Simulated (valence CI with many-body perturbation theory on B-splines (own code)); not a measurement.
Es⁶⁶⁺: electric-dipole lines

Calculated by configuration interaction combined with many-body perturbation theory (CI+MBPT): five valence electrons over a frozen Dirac-Fock core [Ar] 3d10, radial functions for each j: 11 s, 11 p, 10 d, 8 f, 5 g, 2 h, with the one-electron correlation potential Σ1, the two-electron term Σ2, the three-electron term Σ3, Breit, model QED; selected CI, second order for the rest, scaled by the run's own slope (own B-spline code, finite nucleus).

The last digits are not significant, and no measured levels were compared; by estimate large intervals hold to a few tenths of a per cent, small ones and those within an open d or f shell to about a per cent. Among the levels kept, up to 2100 cm⁻¹ of a level comes from second order outside the variational space, and about a tenth of that is noise between levels of different J, which matters for small intervals.

Lines 1 to 50 of 519 in falling wavelength, among levels below 1435.0 eV, chosen from the strongest by gf and those to the six lowest levels. Wavelengths and rates use the calculated energies. Electric multipoles are in the length gauge, E1 and E2 with the static RPA response of the core. Weak lines are less certain than strong ones. Lines between different terms over intervals too small for the method are left out, as are lines whose strength nearly cancels. Where a level lies close to another of its J and parity, the split of strength between their lines is uncertain. The highest levels of a list are the least certain.

Levels are named by their leading jj configuration (3d3/2^4 stands for four electrons in 3d with j = 3/2), which in mixed levels can hold well under half, so a name can repeat and another be missing. Letters in brackets count levels of one name in rising energy.

| λ vac (Å) | Upper | Lower | A (s⁻¹) | S (a.u.) with core polarisation | S without |
| --- | --- | --- | --- | --- | --- |
| 88.86 | (4s 4p1/2^2 4d3/2^2) J=5/2 | (4s^2 4p1/2 4d3/2^2) J=3/2 | 1.55e+10 | 3.21e-02 | 3.38e-02 |
| 83.96 | (4s 4p1/2^2 4p3/2 4d3/2) J=7/2 | (4s^2 4p1/2 4p3/2 4d3/2) J=5/2 [b] | 1.99e+10 | 4.64e-02 | 4.88e-02 |
| 82.89 | (4s 4p1/2^2 4d3/2 4d5/2) J=9/2 | (4s^2 4p1/2 4p3/2 4f5/2) J=7/2 [b] | 1.07e+10 | 3.01e-02 | 3.17e-02 |
| 82.31 | (4s 4p1/2^2 4d3/2 4d5/2) J=9/2 | (4s^2 4p1/2 4p3/2 4f5/2) J=7/2 [a] | 1.19e+10 | 3.28e-02 | 3.45e-02 |
| 80.88 | (4s 4p1/2 4p3/2^2 4d3/2) J=9/2 | (4s^2 4p3/2^2 4d3/2) J=7/2 | 2.74e+10 | 7.15e-02 | 7.53e-02 |
| 77.79 | (4s 4p1/2^2 4p3/2 4d5/2) J=9/2 | (4s^2 4p1/2 4p3/2 4d5/2) J=9/2 | 2.21e+10 | 5.14e-02 | 5.41e-02 |
| 77.65 | (4s 4p1/2^2 4p3/2 4f5/2) J=9/2 | (4s^2 4p1/2 4p3/2 4f7/2) J=7/2 [a] | 2.95e+10 | 6.83e-02 | 7.17e-02 |
| 76.88 | (4s 4p1/2^2 4p3/2 4f7/2) J=11/2 | (4s^2 4p1/2 4p3/2 4f7/2) J=11/2 | 2.48e+10 | 6.67e-02 | 7.01e-02 |
| 76.31 | (4s 4p1/2^2 4p3/2 4d5/2) J=7/2 [a] | (4s^2 4p1/2 4p3/2 4d5/2) J=5/2 [b] | 1.96e+10 | 3.43e-02 | 3.61e-02 |
| 75.76 | (4s 4p1/2^2 4d5/2^2) J=9/2 | (4s^2 4p1/2 4d5/2^2) J=9/2 | 2.66e+10 | 5.71e-02 | 6.01e-02 |
| 75.68 | (4s 4p1/2^2 4p3/2^2) J=5/2 | (4s^2 4p1/2 4p3/2^2) J=5/2 | 2.50e+10 | 3.20e-02 | 3.37e-02 |
| 75.43 | (4s 4p1/2 4p3/2^2 4d5/2) J=11/2 | (4s^2 4p3/2^2 4d5/2) J=9/2 | 3.60e+10 | 9.15e-02 | 9.64e-02 |
| 75.16 | (4s 4p1/2^2 4p3/2 4f7/2) J=9/2 [a] | (4s^2 4p1/2 4p3/2 4f7/2) J=9/2 [b] | 2.05e+10 | 4.30e-02 | 4.52e-02 |
| 75.07 | (4s 4p1/2^2 4d5/2^2) J=9/2 | (4s^2 4p1/2 4d5/2^2) J=7/2 | 4.33e+10 | 9.04e-02 | 9.50e-02 |
| 74.64 | (4s 4p1/2^2 4p3/2 4f7/2) J=9/2 [a] | (4s^2 4p1/2 4p3/2 4f7/2) J=7/2 [c] | 2.41e+10 | 4.95e-02 | 5.20e-02 |
| 74.35 | (4s 4p1/2^2 4d3/2^2) J=3/2 | (4s^2 4p1/2 4d3/2^2) J=5/2 | 4.64e+10 | 3.77e-02 | 3.96e-02 |
| 74.28 | (4s 4p1/2 4p3/2^2 4d5/2) J=9/2 [b] | (4s^2 4p3/2^2 4d5/2) J=7/2 | 3.66e+10 | 7.40e-02 | 7.79e-02 |
| 74.20 | (4s 4p1/2^2 4p3/2 4f5/2) J=9/2 | (4s^2 4p1/2 4p3/2 4f5/2) J=9/2 | 2.85e+10 | 5.75e-02 | 6.04e-02 |
| 73.97 | (4s 4p1/2^2 4p3/2 4f7/2) J=11/2 | (4s^2 4p1/2 4p3/2 4f7/2) J=9/2 [a] | 4.55e+10 | 1.09e-01 | 1.14e-01 |
| 73.93 | (4s 4p1/2^2 4d3/2 4d5/2) J=7/2 [a] | (4s^2 4p1/2 4d3/2 4d5/2) J=5/2 | 1.79e+10 | 2.85e-02 | 3.00e-02 |
| 73.89 | (4s 4p1/2 4p3/2^2 4d3/2) J=7/2 [b] | (4s^2 4p3/2^2 4d3/2) J=5/2 | 1.66e+10 | 2.65e-02 | 2.79e-02 |
| 73.74 | (4s 4p1/2^2 4d5/2^2) J=5/2 | (4s^2 4p1/2 4d5/2^2) J=5/2 | 3.59e+10 | 4.27e-02 | 4.48e-02 |
| 73.59 | (4s 4p1/2^2 4p3/2 4d5/2) J=9/2 | (4s^2 4p1/2 4p3/2 4d5/2) J=7/2 [a] | 4.08e+10 | 8.02e-02 | 8.44e-02 |
| 73.29 | (4s 4p1/2^2 4d5/2^2) J=5/2 | (4s^2 4p1/2 4d5/2^2) J=3/2 | 4.17e+10 | 4.86e-02 | 5.11e-02 |
| 73.25 | (4s 4p1/2^2 4p3/2 4f7/2) J=9/2 [a] | (4s^2 4p1/2 4p3/2 4f7/2) J=7/2 [b] | 1.68e+10 | 3.27e-02 | 3.43e-02 |
| 73.23 | (4s 4p1/2^2 4p3/2 4d5/2) J=5/2 [a] | (4s^2 4p1/2 4p3/2 4d5/2) J=5/2 [a] | 3.14e+10 | 3.66e-02 | 3.85e-02 |
| 72.97 | (4s 4p1/2^2 4p3/2 4f5/2) J=7/2 [a] | (4s^2 4p1/2 4p3/2 4f5/2) J=7/2 [b] | 2.01e+10 | 3.09e-02 | 3.24e-02 |
| 72.88 | (4s 4p1/2^2 4p3/2 4f7/2) J=3/2 | (4s^2 4p1/2 4p3/2 4f7/2) J=5/2 [b] | 3.66e+10 | 2.80e-02 | 2.94e-02 |
| 72.85 | (4s 4p1/2^2 4p3/2 4d3/2) J=7/2 | (4s^2 4p1/2 4p3/2 4d3/2) J=7/2 | 3.21e+10 | 4.89e-02 | 5.15e-02 |
| 72.83 | (4s 4p1/2^2 4p3/2 4f7/2) J=7/2 [a] | (4s^2 4p1/2 4p3/2 4f7/2) J=7/2 [b] | 2.48e+10 | 3.79e-02 | 3.98e-02 |
| 72.80 | (4s 4p1/2^2 4p3/2 4d3/2) J=5/2 [a] | (4s^2 4p1/2 4p3/2 4d3/2) J=5/2 [a] | 3.11e+10 | 3.55e-02 | 3.73e-02 |
| 72.80 | (4s 4p1/2^2 4d3/2 4d5/2) J=5/2 [a] | (4s^2 4p1/2 4d3/2 4d5/2) J=5/2 | 2.76e+10 | 3.15e-02 | 3.32e-02 |
| 72.79 | (4s 4p1/2^2 4d3/2 4d5/2) J=7/2 [a] | (4s^2 4p1/2 4d3/2 4d5/2) J=7/2 | 3.19e+10 | 4.86e-02 | 5.10e-02 |
| 72.69 | (4s 4p1/2^2 4p3/2 4f7/2) J=7/2 [a] | (4s^2 4p1/2 4p3/2 4f7/2) J=5/2 [a] | 2.78e+10 | 4.22e-02 | 4.43e-02 |
| 72.57 | (4s 4p1/2^2 4p3/2 4f5/2) J=7/2 [a] | (4s^2 4p1/2 4p3/2 4f5/2) J=5/2 [a] | 2.14e+10 | 3.22e-02 | 3.39e-02 |
| 72.26 | (4s 4p1/2^2 4p3/2^2) J=5/2 | (4s^2 4p1/2 4p3/2^2) J=3/2 | 3.54e+10 | 3.96e-02 | 4.17e-02 |
| 72.15 | (4s 4p1/2 4p3/2^3) J=5/2 | (4s^2 4p3/2^3) J=3/2 | 4.04e+10 | 4.49e-02 | 4.72e-02 |
| 71.99 | (4s 4p1/2^2 4p3/2 4d5/2) J=5/2 [a] | (4s^2 4p1/2 4p3/2 4d5/2) J=3/2 [a] | 4.03e+10 | 4.45e-02 | 4.68e-02 |
| 71.95 | (4s 4p1/2^2 4d5/2^2) J=1/2 | (4s^2 4p1/2 4d5/2^2) J=1/2 | 8.43e+10 | 3.10e-02 | 3.26e-02 |
| 71.94 | (4s 4p1/2^2 4d3/2 4d5/2) J=9/2 | (4s^2 4p1/2 4d3/2 4d5/2) J=9/2 | 3.41e+10 | 6.27e-02 | 6.59e-02 |
| 71.87 | (4s 4p1/2^2 4p3/2 4d5/2) J=7/2 [b] | (4s^2 4p1/2 4p3/2 4d5/2) J=5/2 [b] | 1.85e+10 | 2.71e-02 | 2.85e-02 |
| 71.69 | (4s 4p1/2^2 4d3/2 4d5/2) J=5/2 [a] | (4s^2 4p1/2 4d3/2 4d5/2) J=7/2 | 2.43e+10 | 2.65e-02 | 2.78e-02 |
| 71.05 | (4s 4p1/2^2 4p3/2 4f7/2) J=5/2 [a] | (4s^2 4p1/2 4p3/2 4f7/2) J=7/2 [b] | 2.41e+10 | 2.56e-02 | 2.69e-02 |
| 70.85 | (4s 4p1/2^2 4d3/2^2) J=5/2 | (4s^2 4p1/2 4d3/2^2) J=5/2 | 4.57e+10 | 4.81e-02 | 5.06e-02 |
| 70.68 | (4s 4p1/2 4p3/2^2 4d3/2) J=5/2 [c] | (4s^2 4p3/2^2 4d3/2) J=5/2 | 2.79e+10 | 2.92e-02 | 3.07e-02 |
| 70.42 | (4s 4p1/2 4p3/2^2 4d3/2) J=7/2 [c] | (4s^2 4p3/2^2 4d3/2) J=7/2 | 4.59e+10 | 6.33e-02 | 6.66e-02 |
| 70.42 | (4s 4p1/2^2 4p3/2 4f5/2) J=7/2 [b] | (4s^2 4p1/2 4p3/2 4f7/2) J=7/2 [a] | 2.07e+10 | 2.85e-02 | 3.00e-02 |
| 70.22 | (4s 4p1/2^2 4p3/2^2) J=1/2 | (4s^2 4p1/2 4p3/2^2) J=1/2 | 8.02e+10 | 2.74e-02 | 2.88e-02 |
| 69.81 | (4s 4p1/2^2 4p3/2 4d5/2) J=3/2 [b] | (4s^2 4p1/2 4p3/2 4d5/2) J=3/2 [b] | 4.74e+10 | 3.18e-02 | 3.34e-02 |
| 69.71 | (4s 4p1/2^2 4p3/2 4d5/2) J=3/2 [a] | (4s^2 4p1/2 4p3/2 4d5/2) J=5/2 [a] | 4.92e+10 | 3.29e-02 | 3.46e-02 |

Run time: the run behind this took 7.2 min of wall time on one thread of Intel Xeon Platinum 8259CL (Skylake/Cascade Lake). The host was shared with other jobs.
